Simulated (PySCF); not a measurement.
## Steps of a relaxation of Ce(CN)3

Ce(CN)3 (singlet in the valence; each metal's 4f electrons, 1 of them, lie in its core potential, out of spins and levels). PySCF 2.14.0, RKS PBE0, Ce lcecp-1-SVP with ECP47, C def2-SVP, N def2-SVP; non-relativistic Hamiltonian with scalar-relativistic core potentials where named; density fitting; no spin-orbit coupling. Origin of the start: template. Columns: position (Å) and force (eV/Å). Energies are counted from the last step; some of the 6 steps are shown. Forces carry noise of the integration grid, about 0.01 to 0.03 eV/Å.

Run from Python with OMP_NUM_THREADS=2. Where DIIS fails, smearing, a level shift and second-order steps follow.
It took 29 s on 2 threads of Arm Neoverse V1, with other jobs on the host, from the converged density of the start.

```xyz
7
step 0  E = 0.079 eV
Ce    0.0000    0.0000    0.0000     0.00    0.00    0.00
C     2.5341    0.0000    0.0000    -0.31    0.00    0.00
N     3.7041    0.0000    0.0000    -0.37    0.00    0.00
C    -1.2671    2.1946    0.0000     0.16   -0.27    0.00
N    -1.8521    3.2079    0.0000     0.19   -0.32    0.00
C    -1.2671   -2.1946    0.0000     0.16    0.27    0.00
N    -1.8521   -3.2079    0.0000     0.19    0.32    0.00
```

```xyz
7
step 2  E = 0.006 eV
Ce    0.0000    0.0000    0.0000     0.00    0.00    0.00
C     2.4499    0.0000    0.0000     0.71    0.00    0.00
N     3.6219    0.0000    0.0000    -0.59    0.00    0.00
C    -1.2249    2.1216    0.0000    -0.36    0.61    0.00
N    -1.8110    3.1367    0.0000     0.29   -0.51    0.00
C    -1.2249   -2.1217    0.0000    -0.36   -0.61    0.00
N    -1.8110   -3.1367    0.0000     0.29    0.51    0.00
```

```xyz
7
step 3  E = 0.000 eV
Ce    0.0000    0.0000    0.0000     0.00    0.00    0.00
C     2.4604    0.0000    0.0000    -0.13    0.00    0.00
N     3.6264    0.0000    0.0000     0.14    0.00    0.00
C    -1.2302    2.1308    0.0000     0.06   -0.11    0.00
N    -1.8132    3.1405    0.0000    -0.07    0.12    0.00
C    -1.2302   -2.1308    0.0000     0.06    0.11    0.00
N    -1.8132   -3.1406    0.0000    -0.07   -0.12    0.00
```

Question: Where does the relaxation end?

Answer: It converges at step 5 in D3h:
```xyz
7
step 5  E = 0
Ce    0.0000    0.0000    0.0000
C     2.4613    0.0000    0.0000
N     3.6283    0.0000    0.0000
C    -1.2306    2.1315    0.0000
N    -1.8142    3.1422    0.0000
C    -1.2306   -2.1315    0.0000
N    -1.8141   -3.1422    0.0000
```

Question: How did the contacts change?

Answer: 
```
    contact  start (Å)  end (Å)
Ce1–C2 (CN)      2.534    2.461
Ce1–C4 (CN)      2.534    2.461
Ce1–C6 (CN)      2.534    2.461
```


A frequency check found unstable modes (1, the lowest at -32 cm⁻¹), so the relaxed geometry is a saddle point, or these are noise. An lcecp potential fixes the number of 4f electrons, so in runs with it no electron can move into or out of that shell.
